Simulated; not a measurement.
```yaml
crystal:
  periodic: [false, false, false]
  atoms:
    - {symbol: C, position_ang: [-0.738328, 1.181180, -0.941933]}
    - {symbol: C, position_ang: [-0.674199, -0.150418, -0.916980]}
    - {symbol: Si, position_ang: [0.665958, -1.076581, -0.046202]}
    - {symbol: N, position_ang: [1.160306, -0.187034, 1.316747]}
    - {symbol: F, position_ang: [0.086702, -2.544310, 0.286282]}
    - {symbol: H, position_ang: [-1.512538, 1.711641, -1.489140]}
    - {symbol: H, position_ang: [-0.013912, 1.795413, -0.414643]}
    - {symbol: H, position_ang: [-1.408316, -0.721518, -1.482216]}
    - {symbol: H, position_ang: [2.016613, -0.382512, 1.806147]}
    - {symbol: H, position_ang: [0.500911, 0.322940, 1.884938]}
basis:
  gaussian: {orbitals: def2-mTZVPP, final_grid: {core_spheres: 1, valence_spheres: 1, degree: 5}}
magnetization: {spin_polarized: true, initial_magnetization: 1}
hamiltonian: {xc: {name: wB97M-V}}
scf: {lower_state_search: light}
output: {forces: true}
```

```sh
$ dft run in.yaml --threads 4 --pin off --events-out ev --progress --plain --max-ram 10444MiB
```

Output, abridged:

```
Functional definition: wB97M-V
1208 factors; their error is unknown
341 factors; integrals over basis functions are off by at most 5.0e-6 eV
mean field evaluation 1: about -14233.0852 eV, gradient 4.3e1 eV
mean field evaluation 2: about -14234.8064 eV, gradient 3.9e1 eV
mean field evaluation 4: about -14240.3416 eV, gradient 1.8e0 eV
mean field evaluation 16: about -14211.5719 eV, gradient 7.2e-3 eV
mean field -14211.57194369 eV, -522.2656359813 hartree, gradient 7.0e-5 eV, S^2 0.752889; 0 other end points of the search recorded, 0 dependent functions left out
reference -14211.57209008 eV, -522.2656413609 hartree; 24, 23 occupied and 114, 115 virtual orbitals, 1208 factors
Total energy: -14211.57209008 eV, -522.2656413609 hartree
Atom 0 at    -0.738328     1.181180    -0.941933 Å, force    -0.457981   -12.450041     0.094411 eV/Å
Atom 1 at    -0.674199    -0.150418    -0.916980 Å, force     2.085282    11.146619     0.767381 eV/Å
Atom 2 at     0.665958    -1.076581    -0.046202 Å, force    -3.141252    -2.200918     4.554610 eV/Å
Atom 3 at     1.160306    -0.187034     1.316747 Å, force    -2.093530    -1.933608    -0.450995 eV/Å
Atom 4 at     0.086702    -2.544310     0.286282 Å, force     2.181041     8.706401    -1.909396 eV/Å
Atom 5 at    -1.512538     1.711641    -1.489140 Å, force     1.995192    -1.998685     1.838565 eV/Å
Atom 6 at    -0.013912     1.795413    -0.414643 Å, force    -0.946320    -1.305599    -1.204538 eV/Å
Atom 7 at    -1.408316    -0.721518    -1.482216 Å, force     1.322318     1.464924     1.441955 eV/Å
Atom 8 at     2.016613    -0.382512     1.806147 Å, force    -3.861722     1.032876    -2.556466 eV/Å
Atom 9 at     0.500911     0.322940     1.884938 Å, force     2.916973    -2.461968    -2.575526 eV/Å
Dipole moment:     0.005504     0.404919     0.141382 e Å
```

Q: What is wrong with this run?

A: The integration grid is far too coarse. The run converged. The result belongs to that input, not to the molecule as meant.
